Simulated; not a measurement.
Reactions of C2H9BOSi, SMILES `BC(C)O[SiH3]`.

Calculated with an electronic-structure code (gas phase, PBE0-D4/def2-TZVP geometries, no zero-point term in ΔE). CBS: MP2 limit from def2 TZ/QZ plus the TZ coupled-cluster correction, frozen cores. This one scheme is used for every species. DFT in def2-TZVPP. B3LYP here is the variant with VWN-RPA as its local correlation; programs differ in this. One conformer a species, not always the lowest. Close contacts that the SMILES don't draw, and that count in the energies: H···Al 1.99 Å in `B[NH][AlH][Cl]`.

```csv
reaction,CCSD/CBS(def2) (kcal/mol),B3LYP-D4 (kcal/mol)
`BC(C)O[SiH3]` + `CC(C)(C)O` → `BC(C)(C)C` + `CC(O)O[SiH3]`,-3.7,-3.6
`BC(C)O[SiH3]` + `O[SiH2][AlH2]` → `CO[SiH2][AlH2]` + `BCO[SiH3]`,13.3,11.3
`BC(C)O[SiH3]` + `[NH2][AlH][Cl]` → `B[NH][AlH][Cl]` + `CCO[SiH3]`,-30.9,-30.7
`BC(C)O[SiH3]` → `B[SiH2]COC`,41.0,39.8
`BC(C)O[SiH3]` + H₂ → `CCO[SiH3]` + BH₃,-7.0,-5.6
`BC(C)O[SiH3]` + `CO[SiH3]` → `BO[SiH3]` + `CC(C)O[SiH3]`,-52.5,-51.1
```

(1) Give the CCSD(T)/CBS values in the same order. (Best estimate.)

Largest T1 diagnostic: 0.013, for `BO[SiH3]`.

## Answers

(1) The calculation gave: -4.0, 13.6, -31.6, 40.8, -5.7, -52.7 kcal/mol.

Wall times of runs on species here (2 to 16 atoms): PBE0-D4/def2-TZVPP single point (16 runs), 0.05 to 6 s each; CCSD(T)/def2-TZVPP single point (16 runs), 0.1 s to 18 min each. They ran on 2 to 4 threads of various Arm Neoverse and Intel Xeon processors (where recorded). Some hosts were shared with other jobs. The program was a development build.
